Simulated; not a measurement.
CF2NOSi (`O=C=N[Si](F)F`) radical, relaxed with UKS PBE-D4/def2-SVP from a rough embedded geometry. The force threshold is 0.03 eV/Å; the program also tests the step.

Charge 0, multiplicity 2.

Start:

```xyz
6

O    -2.583    0.352    0.860
C    -1.535    0.073    0.264
N    -0.539   -0.228   -0.328
Si    1.112   -0.334   -0.586
F     1.846   -1.035    0.597
F     1.698    1.172   -0.807
```

Task: By how much does the energy fall, and how many steps does the optimiser take? (Estimate.)

Result: The calculation gave: 40.79 kJ/mol, in 12 steps, 1 of them rejected.

Task: Which bonds change most? (Best estimate.)

Result: The calculation gave: Si4–F5 from 1.559 to 1.629 Å; O1–C2 from 1.238 to 1.177 Å; N3–Si4 from 1.674 to 1.721 Å; C2–N3 from 1.197 to 1.217 Å.

Task: Give the relaxed structure. (Best estimate.)

Result: the program gave:
```xyz
6

O    -2.792    0.173    0.551
C    -1.632    0.115    0.360
N    -0.425    0.077    0.202
Si    1.045   -0.313   -0.604
F     1.988   -1.131    0.442
F     1.816    1.080   -0.951
```
